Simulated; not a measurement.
Compare A (`FB1NCO1`) with its isomer B (`O/C=N/BF`).

Gas-phase electronic energies from the program, PBE0-D4/def2-TZVP geometries. CCSD(T)/CBS is the MP2 limit (def2-TZVPP, def2-QZVPP) plus CCSD(T) − MP2 in def2-TZVPP, frozen cores. DFT in def2-TZVPP. One conformer a species, not always the lowest.

**Question.** Which is lower in electronic energy at CCSD(T)/CBS, and by how much? (An estimate is asked.)

**Answer.** The calculation gave: A, by 87.3 kJ/mol.

**Question.** Give E(B) − E(A) in kJ/mol with CCSD(T)/def2-TZVPP, CCSD(T)/def2-SVP, LDA (SPW92), HF/def2-TZVPP, PBE-D4, CCSD/def2-TZVPP, BLYP-D4. (An estimate is asked.)

**Answer.** The program gave: CCSD(T)/def2-TZVPP 85.3, CCSD(T)/def2-SVP 82.8, LDA (SPW92) 89.4, HF/def2-TZVPP 75.0, PBE-D4 70.5, CCSD/def2-TZVPP 88.3, BLYP-D4 49.7. None reverses the order clearly.

**Question.** Does the order hold for the free energy at 298.15 K (harmonic terms from PBE0-D4)? (An estimate is asked.)

**Answer.** The program gave: Yes: G(B) − G(A) = +74.3 kJ/mol, for one conformer each.

Largest T1 diagnostic: 0.015.

At CCSD(T), def2-SVP lies −4.5 kJ/mol from the extrapolated value and def2-TZVPP −2.0 kJ/mol. In def2-TZVPP, CCSD(T) changes the Hartree–Fock value by +10.2 kJ/mol (the triples alone add −3.0 kJ/mol) and MP2 changes it by +13.9 kJ/mol.

Wall times of runs on species here (8 atoms): BLYP-D4/def2-TZVPP single point (2 runs), 0.95 to 1.6 s each; PBE0-D4/def2-TZVPP single point (2 runs), 1.1 to 1.9 s each; PBE0-D4/def2-TZVP relaxation (2 runs), 18 to 30 s each; PBE0-D4/def2-TZVP vibrational analysis (2 runs), 42 to 85 s each. They ran on 2 threads of AMD EPYC 9R45 or Arm Neoverse V2. The hosts were shared, so the times are rough. The program was a development build.
